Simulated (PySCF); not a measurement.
Compound: ClGe2H7Si.
Bonds: Cl1–Si2, Si2–Ge3, Ge3–Ge4. Hydrogens: H5, H6 on Si2; H7, H8 on Ge3; H9, H10, H11 on Ge4.

All values: PBE0/pcSseg-1 and CAM-B3LYP/def2-SVPD (PySCF, non-relativistic), on one gas-phase PBE0-D3(BJ)/def2-SVP geometry that isn't relaxed in the solvent. The solvent is an IEF-PCM continuum (cavity from Bondi-type radii × 1.2). Specific hydrogen bonds and non-electrostatic terms are outside this model. Spin–orbit coupling is left out although an atom past zinc is present.

Gas phase at PBE0/pcSseg-1: HOMO -8.02 eV, LUMO -0.65 eV, dipole 1.61 D.

Problem. What does the continuum do to the energy, the frontier levels and the dipole at PBE0/pcSseg-1 in chloroform and acetone?

Solution. 
```json
{"solvent": "chloroform", "ε": "4.711", "E(solvent) − E(gas) (kcal/mol)": "-1.01", "polarisation term (kcal/mol)": "-1.15", "distortion of the solute (kcal/mol)": "0.14", "HOMO (eV)": "-7.88", "LUMO (eV)": "-0.50", "dipole (D)": "2.04"}
{"solvent": "acetone", "ε": "20.49", "E(solvent) − E(gas) (kcal/mol)": "-1.35", "polarisation term (kcal/mol)": "-1.61", "distortion of the solute (kcal/mol)": "0.26", "HOMO (eV)": "-7.85", "LUMO (eV)": "-0.46", "dipole (D)": "2.21"}
```

Polarisation term: ½ Σ q·V over the induced surface charges. Distortion: the rise of the solute's own energy as its density leaves the gas-phase optimum. From chloroform to acetone the lowering changes by a factor 1.34, Onsager's factor (ε − 1)/(2ε + 1) by 1.30 and ε itself by 4.3.

Problem. Which radius a makes the point-dipole formula ΔE = −[(ε − 1)/(2ε + 1)]·μ²/a³ give the value in acetone, with the gas-phase dipole?

Solution. μ = 0.635 au and |ΔE| = 0.00216 Eh give a = 2.34 Å; the farthest nucleus lies 3.25 Å from the centroid of the nuclei, so such a sphere wouldn't even hold the nuclei. The formula assumes a rigid point dipole at the centre of a sphere.

Problem. Which IAO charges (PBE0/pcSseg-1) respond most in acetone (means over atoms taken as equivalent)?

Solution. 
| atoms | environment | gas (e) | solvent (e) | change |
| --- | --- | --- | --- | --- |
| Cl1 | silicon-bound chlorine | -0.321 | -0.343 | -0.022 |
| Ge3 | germanium bonded to Ge, Si and 2 H | +0.069 | +0.076 | +0.007 |
| H5/H6 | Si–H hydrogen | -0.098 | -0.092 | +0.006 |
| Si2 | chlorine-bound silicon | +0.525 | +0.529 | +0.004 |
| H7/H8 | Ge–H hydrogen | -0.052 | -0.050 | +0.002 |
| Ge4 | germanium bonded to Ge and 3 H | +0.212 | +0.210 | -0.002 |
| H9/H10/H11 | Ge–H hydrogen | -0.062 | -0.063 | -0.001 |

Problem. Which Mayer bond orders change most in acetone?

Solution. 
```json
{"bond": "Cl1–Si2", "length (Å)": "2.082", "gas": "0.914", "solvent": "0.874", "change": "-0.040"}
{"bond": "Si2–H5", "length (Å)": "1.492", "gas": "0.925", "solvent": "0.931", "change": "+0.006"}
{"bond": "Si2–H6", "length (Å)": "1.492", "gas": "0.921", "solvent": "0.927", "change": "+0.006"}
{"bond": "Si2–Ge3", "length (Å)": "2.376", "gas": "0.876", "solvent": "0.879", "change": "+0.003"}
{"bond": "Ge3–H7", "length (Å)": "1.543", "gas": "0.938", "solvent": "0.940", "change": "+0.002"}
{"bond": "Ge4–H10", "length (Å)": "1.537", "gas": "0.947", "solvent": "0.946", "change": "-0.001"}
{"bond": "Ge4–H11", "length (Å)": "1.539", "gas": "0.948", "solvent": "0.949", "change": "+0.001"}
{"bond": "Ge3–Ge4", "length (Å)": "2.422", "gas": "0.907", "solvent": "0.907", "change": "0.000"}
```

Problem. How do the nuclear quadrupole coupling constants eQVzz/h respond in acetone?

Solution. 
```tsv
nucleus	Q (barn)	gas (MHz)	solvent (MHz)	η gas	η solvent
35Cl at Cl1	-0.0817	-45.40	-43.52	0.01	0.01
73Ge at Ge3	-0.196	-9.66	-11.16	0.44	0.46
73Ge at Ge4	-0.196	-18.30	-16.49	0.22	0.11
```

Gas phase at CAM-B3LYP/def2-SVPD: HOMO -9.11 eV, LUMO 0.22 eV, dipole 1.50 D.

Problem. What does the continuum do to the energy, the frontier levels and the dipole at CAM-B3LYP/def2-SVPD in acetone?

Solution. 
```
solvent      ε  E(solvent) − E(gas) (kcal/mol)  polarisation term (kcal/mol)  distortion of the solute (kcal/mol)  HOMO (eV)  LUMO (eV)  dipole (D)
acetone  20.49                           -1.27                         -1.53                                 0.26      -8.93       0.38        2.13
```

Problem. How does the static polarisability (CAM-B3LYP/def2-SVPD, frozen core, with the continuum's full static response) change?

Solution. 
| medium | isotropic (au) | principal values (au) | ⟨r²⟩ of the electrons (bohr²) |
| --- | --- | --- | --- |
| gas | 109.9 | 92.8, 110.0, 126.9 | 1551.7 |
| acetone | 153.5 | 134.4, 155.1, 171.0 | 1552.2 |

The isotropic value in acetone is 1.40 times the gas-phase one; no cavity-field correction is applied. ⟨r²⟩ is taken about the centre of nuclear charge.

The run took 36 s on Arm Neoverse N1, one thread (shared host), and the process peaked at 1.1 GiB of memory. This is the whole shielding run at PBE0/pcSseg-1 in acetone, SCF included.

The values belong to the conformer `[Cl:1][SiH2:2][GeH2:3][GeH3:4]`: Cl1–Si2–Ge3–Ge4 -48°.
